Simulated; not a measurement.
The phosphorus ion P+, 14 electrons, occupied as [Ne] 3s2 4f2 (not the ground configuration).

All-electron calculation, scalar-relativistic Kohn-Sham, SOGGA, spin-polarised, spherical densities, point nucleus; open shells are filled with parallel spins first. Program: a radial shooting solver on a logarithmic mesh with Libxc functionals.

Energy parts (hartree):
| part | energy |
|---|---|
| total | -339.53996 |
| kinetic | 340.66699 |
| electron-nucleus | -798.14468 |
| Hartree | 139.45397 |
| exchange-correlation | -21.51624 |

Orbitals (lengths in bohr, moments of r in powers of bohr; r(90%) holds 90 % of the orbital's charge):
orbital  occ.  eigenvalue (hartree)    <r^2>     <r>  r(90%)
1s up       1             -77.55495  0.01448  0.1037   0.185
1s down     1             -77.55499  0.01448  0.1037   0.185
2s up       1              -7.43748   0.3208  0.5189   0.815
2s down     1              -7.43753   0.3208  0.5189   0.815
2p up       3              -5.63150   0.2927  0.4832   0.807
2p down     3              -5.63156   0.2927  0.4832   0.807
3s up       1              -1.32633    3.225   1.680    2.49
3s down     1              -1.32261    3.216   1.677    2.48
4f up       2              -0.12226    47.21   6.496    9.43

The highest occupied level is 4f up at -3.327 eV. The density falls to 0.001 e/bohr^3 at r = 5.43 bohr.

Cost: the run behind this needed 0.17 s of wall time on one thread of Arm Neoverse N1. The host was shared with other jobs.
